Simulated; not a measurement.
`[SiH3]N[CH2][GeH3]` + NH₃ → `N[CH2][GeH3]` + `N[SiH3]` at 400 K and 1 bar (substitution at a C–N bond).

Gas-phase electronic energies from the program, PBE0-D4/def2-TZVP geometries. CCSD(T)/CBS is the MP2 limit (def2-TZVPP, def2-QZVPP) plus CCSD(T) − MP2 in def2-TZVPP, frozen cores. This one scheme is used for every species. For Ge outer-core shells are correlated without core-valence functions, which leaves a few kJ/mol of doubt a bond. Scalar relativity is left out up to krypton. One conformer a species, not always the lowest.

```csv
species,CCSD(T)/CBS energy (Eh),H − E (kJ/mol),S (J/(mol·K))
`[SiH3]N[CH2][GeH3]`,-2463.35379,279.1,408.7
NH₃,-56.50880,104.2,203.1
`N[CH2][GeH3]`,-2173.05667,230.8,336.6
`N[SiH3]`,-346.80422,153.0,285.3
```

H − E and S are ideal-gas, rigid-rotor, harmonic terms from PBE0-D4/def2-TZVP, for one conformer and one mirror image of each species. 1 Eh = 2625.50 kJ/mol, R = 8.31446 J/(mol·K).

**Question.** By hand: ΔE, ΔH, ΔS and ΔG.

**Answer.** ΔE = (-2173.05667) + (-346.80422) − (-2463.35379) − (-56.50880) = 0.00170 Eh = 4.5 kJ/mol. Δ(H − E) = 230.8 + 153.0 − 279.1 − 104.2 = 0.5, so ΔH = 5.0 kJ/mol. ΔS = 336.6 + 285.3 − 408.7 − 203.1 = 10.1 J/(mol·K). ΔG = 5.0 − 400 × (10.1)/1000 = 1.0 kJ/mol.

**Question.** By hand: the equilibrium constant, and the temperature at which ΔG would vanish if ΔH and ΔS stayed fixed.

**Answer.** log₁₀ K = −ΔG/(RT ln 10) = -0.1. ΔG = 0 at ΔH/ΔS = 495 K, though so small a ΔH makes that figure unsure.

TΔS isn't small against ΔH here. The sign of ΔG lies within the doubt. A doubt of 5 kJ/mol in ΔE shifts log₁₀ K by 0.7 here. Other conformers and mirror images would add mixing entropy, several J/(mol·K) or more a flexible species. Modes under 60 cm⁻¹, often nearly free rotors, make the harmonic entropy too high. These are equilibria of isolated gas molecules and say nothing of rates. Largest T1 diagnostic: 0.011 (customary marks: 0.02 for closed shells, 0.045 for open ones).

Wall times of runs on species here (4 to 13 atoms): PBE0-D4/def2-TZVPP single point (4 runs), 0.46 to 4.4 s each; PBE0-D4/def2-TZVP relaxation (4 runs), 2.4 to 52 s each; CCSD(T)/def2-QZVPP single point (2 runs), 10 to 49 s each; MP2/def2-QZVPP single point (2 runs), 22 to 38 s each; CCSD(T)/def2-TZVPP single point (4 runs), 1.6 s to 5.3 min each; PBE0-D4/def2-TZVP vibrational analysis (4 runs), 7.5 s to 2.3 min each. They ran on 2 to 4 threads of various AMD EPYC, Arm Neoverse and Intel Xeon processors (where recorded). Some hosts were shared, so the times are rough. The program was a development build.
